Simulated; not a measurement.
One change: `C#C[SiH](C)Cl` becomes `B[SiH](C)Cl`.

PBE0-D4/def2-TZVP geometries, multiplicity 1.

```csv
property,`C#C[SiH](C)Cl`
LUMO energy (ωB97M-V/def2-TZVPP) / eV,1.54
HOMO energy (B3LYP/def2-TZVPP) / eV,-8.13
LUMO energy (PBE/def2-TZVPP) / eV,-1.42
HOMO energy (ωB97M-V/def2-TZVPP) / eV,-10.60
LUMO energy (PBE0/def2-TZVPP) / eV,-0.48
zero-point energy (PBE0-D4/def2-TZVP) / kJ/mol,175.0
```

Task: Give the same properties after the change, and the shifts. (Best estimate.)

Result: the program gave:
```
                                      property  `B[SiH](C)Cl`  shift
         LUMO energy (ωB97M-V/def2-TZVPP) / eV          -0.49  -2.03
           HOMO energy (B3LYP/def2-TZVPP) / eV          -7.81   0.32
             LUMO energy (PBE/def2-TZVPP) / eV          -3.43  -2.01
         HOMO energy (ωB97M-V/def2-TZVPP) / eV         -10.15   0.45
            LUMO energy (PBE0/def2-TZVPP) / eV          -2.44  -1.96
zero-point energy (PBE0-D4/def2-TZVP) / kJ/mol          176.3    1.3
```

With PBE0 the HOMO rises by 0.37 eV and the LUMO falls by 1.96 eV, so the gap narrows by about 2.33 eV. PBE moves the HOMO by 0.35 eV and ωB97M-V by 0.45 eV.

B3LYP here is the variant with VWN-RPA as its local correlation; programs differ in this.

Positive LUMOs are unbound, so they and the gaps depend on the basis.

Wall times of runs on species here (10 atoms): PBE0-D4/def2-TZVPP single point (2 runs), 2.1 to 4.1 s each; B97M-V/def2-TZVPP single point (2 runs), 4.7 to 12 s each; PBE0-D4/def2-TZVP relaxation (2 runs), 15 to 86 s each; PBE0-D4/def2-TZVP vibrational analysis (2 runs), 96 s to 2.7 min each. They ran on 2 to 4 threads of Arm Neoverse V2 (where recorded). Some hosts were shared, so the times are rough. The program was a development build.
